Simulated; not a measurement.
Sg+, configuration [Rn] 5f14 6d3 7s2.

All-electron calculation, scalar-relativistic Kohn-Sham, exchange-only PBE, spin-polarised, spherical densities, finite nucleus; open shells are filled with parallel spins first (spin-orbit coupling, left out, can overturn this in heavy ions); Fermi nuclear charge, rms radius 5.97 fm (estimated from 0.836 A^(1/3) + 0.57 fm). Program: a radial shooting solver on a logarithmic mesh with Libxc functionals.

Energy parts (eV):
| part | energy |
|---|---|
| total | -1100628.16 |
| kinetic | 1394546.27 |
| electron-nucleus | -2876914.31 |
| Hartree | 398257.96 |
| exchange | -16518.08 |

Orbitals (lengths in bohr, moments of r in powers of bohr; r(90%) holds 90 % of the orbital's charge):
| orbital | occ. | eigenvalue (eV) | r(90%) |
|---|---|---|---|
| 1s down | 1 | -165710.4 | 0.0205 |
| 1s up | 1 | -165710.4 | 0.0205 |
| 2s up | 1 | -32853.29 | 0.0718 |
| 2s down | 1 | -32853.23 | 0.0718 |
| 2p up | 3 | -25611.02 | 0.0734 |
| 2p down | 3 | -25610.96 | 0.0734 |
| 3s up | 1 | -8666.081 | 0.174 |
| 3s down | 1 | -8666.068 | 0.174 |
| 3p up | 3 | -6715.893 | 0.189 |
| 3p down | 3 | -6715.879 | 0.189 |
| 3d up | 5 | -5387.780 | 0.179 |
| 3d down | 5 | -5387.743 | 0.179 |
| 4s up | 1 | -2395.876 | 0.362 |
| 4s down | 1 | -2395.829 | 0.362 |
| 4p up | 3 | -1763.090 | 0.403 |
| 4p down | 3 | -1763.048 | 0.403 |
| 4d up | 5 | -1256.996 | 0.425 |
| 4d down | 5 | -1256.945 | 0.425 |
| 4f up | 7 | -765.5682 | 0.421 |
| 4f down | 7 | -765.5214 | 0.421 |
| 5s up | 1 | -586.6540 | 0.712 |
| 5s down | 1 | -586.5374 | 0.712 |
| 5p up | 3 | -379.8246 | 0.821 |
| 5p down | 3 | -379.7292 | 0.821 |
| 5d up | 5 | -201.0684 | 0.957 |
| 5d down | 5 | -200.9742 | 0.957 |
| 6s up | 1 | -98.7652 | 1.53 |
| 6s down | 1 | -98.0425 | 1.52 |
| 6p up | 3 | -48.8253 | 1.98 |
| 6p down | 3 | -47.3352 | 1.96 |
| 5f up | 7 | -37.6864 | 1.34 |
| 5f down | 7 | -37.3288 | 1.33 |
| 7s up | 1 | -14.1095 | 4.03 |
| 7s down | 1 | -12.2828 | 4.24 |
| 6d up | 3 | -11.7311 | 3.32 |
| 6d down | 0 | -9.6378 | 3.48 |
| 7p up | 0 | -6.7436 | 5.94 |
| 7p down | 0 | -5.8525 | 6.40 |

The highest occupied level is 6d up at -11.731 eV. Spin moment in Bohr magnetons: 3.

Run time: the run behind this took 0.5 s of wall time on one thread (processor not recorded).
